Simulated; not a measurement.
Db5+, 100 electrons, occupied as [Rn] 5f13.75 6d0.25 (fractional occupations, a model configuration). Calculated with a radial shooting solver on a logarithmic mesh with Libxc functionals: Dirac Kohn-Sham, PBEsol, spin-unpolarised, spherical densities, finite nucleus; open shells fill j = l - 1/2 first; Fermi nuclear charge, rms radius 5.96 fm (estimated from 0.836 A^(1/3) + 0.57 fm).

Unscreened Slater integrals over Kohn-Sham orbitals (hartree). Large and small components are both included. Empty in this configuration: 6d5/2.

| integral | value |
|---|---|
| F0(6d3/2,6d3/2) | 0.49746 |
| F2(6d3/2,6d3/2) | 0.27175 |
| F0(6d3/2,5f7/2) | 0.60534 |
| F2(6d3/2,5f7/2) | 0.20265 |
| G3(6d3/2,5f7/2) | 0.077508 |
| G5(6d3/2,5f7/2) | 0.060469 |
| F0(6d3/2,5f5/2) | 0.60760 |
| F2(6d3/2,5f5/2) | 0.19809 |
| G1(6d3/2,5f5/2) | 0.086871 |
| G3(6d3/2,5f5/2) | 0.072582 |
| F0(6d3/2,6p3/2) | 0.54991 |
| F2(6d3/2,6p3/2) | 0.28666 |
| G1(6d3/2,6p3/2) | 0.34350 |
| G3(6d3/2,6p3/2) | 0.21702 |
| F0(6d3/2,6d5/2) | 0.48690 |
| F2(6d3/2,6d5/2) | 0.26573 |
| G2(6d3/2,6d5/2) | 0.26480 |
| G4(6d3/2,6d5/2) | 0.17973 |
| F0(5f7/2,5f7/2) | 1.0097 |
| F2(5f7/2,5f7/2) | 0.50770 |
| F4(5f7/2,5f7/2) | 0.33467 |
| F6(5f7/2,5f7/2) | 0.24705 |
| F0(5f7/2,5f5/2) | 1.0226 |
| F2(5f7/2,5f5/2) | 0.51410 |
| F4(5f7/2,5f5/2) | 0.33900 |
| G2(5f7/2,5f5/2) | 0.51295 |
| G4(5f7/2,5f5/2) | 0.33837 |
| G6(5f7/2,5f5/2) | 0.24987 |
| F0(5f7/2,6p3/2) | 0.73441 |
| F2(5f7/2,6p3/2) | 0.30153 |
| G2(5f7/2,6p3/2) | 0.16212 |
| G4(5f7/2,6p3/2) | 0.12553 |
| F0(5f7/2,6d5/2) | 0.58366 |
| F2(5f7/2,6d5/2) | 0.18689 |
| F4(5f7/2,6d5/2) | 0.096681 |
| G1(5f7/2,6d5/2) | 0.079334 |
| G3(5f7/2,6d5/2) | 0.067089 |
| G5(5f7/2,6d5/2) | 0.052848 |
| F0(5f5/2,5f5/2) | 1.0361 |
| F2(5f5/2,5f5/2) | 0.52123 |
| F4(5f5/2,5f5/2) | 0.34395 |
| F0(5f5/2,6p3/2) | 0.73855 |
| F2(5f5/2,6p3/2) | 0.29708 |
| G2(5f5/2,6p3/2) | 0.15283 |
| G4(5f5/2,6p3/2) | 0.11944 |
| F0(5f5/2,6d5/2) | 0.58569 |
| F2(5f5/2,6d5/2) | 0.18251 |
| F4(5f5/2,6d5/2) | 0.093115 |
| G1(5f5/2,6d5/2) | 0.072678 |
| G3(5f5/2,6d5/2) | 0.062717 |
| G5(5f5/2,6d5/2) | 0.049728 |
| F0(6p3/2,6p3/2) | 0.63161 |
| F2(6p3/2,6p3/2) | 0.34853 |
| F0(6p3/2,6d5/2) | 0.53444 |
| F2(6p3/2,6d5/2) | 0.27264 |
| G1(6p3/2,6d5/2) | 0.31427 |
| G3(6p3/2,6d5/2) | 0.19916 |
| F0(6d5/2,6d5/2) | 0.47721 |
| F2(6d5/2,6d5/2) | 0.26121 |
| F4(6d5/2,6d5/2) | 0.17730 |

Timing: the run behind this needed 0.21 s on one thread of Intel Xeon Platinum 8375C. The host was shared with other jobs, which can slow a run.
